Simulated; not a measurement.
Ru(C5H4Me)(CO)2(OH) (C8H8O3Ru) was relaxed with r2SCAN-D4 (def2-SVP) in these states: neutral singlet, neutral triplet. The geometries follow in no particular order.

In the def2 sets Ru takes a core potential; there is no spin–orbit coupling.

A:

Cartesian coordinates in Å:
```
Ru 0.6190 -0.5230 0.5732
C -0.7484 0.6851 -0.8304
C -0.3711 1.2089 -2.1794
C -1.4016 -0.5503 -0.5457
C -1.6478 -0.6560 0.8517
C -1.1376 0.5439 1.4670
C -0.5864 1.3634 0.4393
H 0.5021 1.8750 -2.1197
H -1.2018 1.7834 -2.6231
H -0.1265 0.3845 -2.8644
H -1.5837 -1.3392 -1.2769
H -2.1305 -1.4897 1.3604
H -1.1880 0.7926 2.5275
H -0.1422 2.3505 0.5768
C 1.2439 -1.2390 2.1595
O 1.5822 -1.6372 3.1917
C 2.2433 0.2742 0.2096
O 3.2193 0.8520 -0.0214
O 0.9841 -2.1736 -0.5416
H 1.8717 -2.5054 -0.3543
```

B:

```tsv
atom	x (Å)	y (Å)	z (Å)
Ru1	-0.9931	-0.4878	-0.4587
C2	0.9301	0.7556	0.3333
C3	1.5518	1.7581	-0.5788
C4	-0.1857	0.9874	1.2101
C5	-0.4045	-0.1895	1.9663
C6	0.6069	-1.1479	1.6108
C7	1.3765	-0.5893	0.5731
H8	2.1249	1.2681	-1.3803
H9	2.2467	2.4110	-0.0219
H10	0.7738	2.3885	-1.0334
H11	-0.7608	1.9118	1.2642
H12	-1.1758	-0.3261	2.7263
H13	0.6831	-2.1664	1.9930
H14	2.2036	-1.0741	0.0511
C15	-1.8124	-2.1140	0.1034
O16	-2.4830	-3.0291	0.3285
C17	-0.8281	-1.2198	-2.1285
O18	-0.6663	-1.6669	-3.1848
O19	-1.4854	1.2887	-1.2159
H20	-1.7025	1.2416	-2.1576
```

Problem. Judge from the bond lengths which geometry belongs to which state (an estimate).

Solution. A is the neutral singlet (Ru1–C6 2.241 Å, Ru1–C7 2.243 Å, Ru1–C5 2.288 Å); B is the neutral triplet (Ru1–C6 2.698 Å, Ru1–C7 2.587 Å, Ru1–C5 2.513 Å).

At PBE0-D4/def2-TZVP a singlet lies 1.83 eV below the neutral triplet.

Cost: of two timed runs behind this (r2SCAN-D4/def2-SVP relaxation; inputs of 20 atoms), the shorter took 52 s of wall time and the longer 6.4 min, on 4 threads of Arm Neoverse V2. Launch command: `dft run in.yaml --threads 4 --pin off --events-out ev --progress --plain --max-ram 6963MiB`. The hosts were shared with other jobs. The program was a development build.
